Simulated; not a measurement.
`[CH3][Ga-]([CH3])([PH3+])[Cl]`. Total charge 0; spin multiplicity 1. All single points use the PBE0-D4/def2-TZVP geometry. It is one conformer, not always the lowest.

```xyz
14

C     0.236    2.072   -0.287
Ga    0.637    0.175    0.059
C     0.814   -0.745    1.790
P    -1.345   -1.058   -1.057
Cl    1.891   -0.744   -1.535
H    -0.631    2.410    0.284
H     1.093    2.683    0.008
H     0.053    2.246   -1.348
H     0.891   -1.824    1.654
H    -0.030   -0.528    2.449
H     1.725   -0.405    2.290
H    -2.716   -1.080   -0.712
H    -1.137   -2.446   -1.167
H    -1.481   -0.757   -2.426
```

**Question.** What is the dipole moment at B3LYP/def2-TZVPP? (Estimate.)

**Answer.** The program gave: 4.24 D, with components (-4.18, -0.38, 0.64) D in this frame, pointing from negative to positive charge.

**Question.** And with PBE, r2SCAN, ωB97M-V? (Best estimate.)

**Answer.** The program gave: PBE 4.11 D, r2SCAN 4.29 D, ωB97M-V 4.28 D.

**Question.** Give the Mulliken charges with B3LYP, ωB97M-V, PBE in def2-TZVPP. (Best estimate.)

**Answer.** Computed: 
```
atom  B3LYP  ωB97M-V    PBE
  C1  -0.40    -0.49  -0.39
 Ga2   0.46     0.43   0.38
  C3  -0.40    -0.49  -0.39
  P4  -0.02    -0.09  -0.05
 Cl5  -0.39    -0.36  -0.36
  H6   0.09     0.11   0.09
  H7   0.10     0.12   0.10
  H8   0.09     0.12   0.10
  H9   0.09     0.12   0.10
 H10   0.09     0.11   0.09
 H11   0.10     0.12   0.10
 H12   0.05     0.08   0.06
 H13   0.08     0.11   0.09
 H14   0.08     0.11   0.09
```

B3LYP here is the variant with VWN-RPA as its local correlation; programs differ in this.

Wall times of runs on this molecule (14 atoms): PBE0-D4/def2-TZVPP single point, 8 s; B97M-V/def2-TZVPP single point, 20 s; wB97M-V/def2-TZVPP single point, 26 s; PBE0-D4/def2-TZVP relaxation, 3.1 min; PBE0-D4/def2-TZVP vibrational analysis, 7.1 min. They ran on 4 threads of Arm Neoverse V2. The hosts were shared, so the times are rough. The program was a development build.
